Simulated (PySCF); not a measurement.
The same groups moved round the core (pyridine boryl). All species are isolated molecules in the gas phase. One relaxed conformer stands for each flexible species; it need not be the lowest. Strings in code marks are SMILES.

All values below come from B3LYP-D3(BJ)/def2-TZVP // B3LYP-D3(BJ)/def2-SVP (PySCF 2.14.0). B3LYP has the VWN-RPA correlation part, as in Gaussian. Excitations are Tamm–Dancoff values on a coarser integration grid. The basis has no diffuse functions, so Rydberg states are missing or too high.

| species | S1–T1 gap (TDA) (eV) | T1 excitation (TDA) (eV) | HOMO (eV) |
|---|---|---|---|
| `c1c(nccc1)B` | 0.43 | 2.99 | -7.12 |
| `c1ccncc1B` | 0.15 | 3.54 | -7.33 |
| `Bc1ccncc1` | 0.49 | 3.10 | -7.37 |
